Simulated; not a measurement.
All-electron atom: the bohrium ion Bh9+ in [Rn] 5f12. All-electron calculation, non-relativistic Kohn-Sham, LDA (Slater exchange, Perdew-Wang correlation), spin-unpolarised, spherical densities, point nucleus; relativity is left out, which matters for an element this heavy. Program: a radial shooting solver on a logarithmic mesh with Libxc functionals.

X-ray form factor f0, the Fourier transform of the density (f0(0) = 98):

sin(theta)/lambda (1/angstrom),f0 (electrons)
0.05,97.388
0.1,95.612
0.15,92.832
0.2,89.284
0.25,85.235
0.3,80.942
0.4,72.434
0.5,64.807
0.6,58.331
0.8,48.264
1,40.964
1.25,34.454
1.5,29.539
2,21.593

The calculation behind this took 0.18 s (wall time) on one thread (processor not recorded).
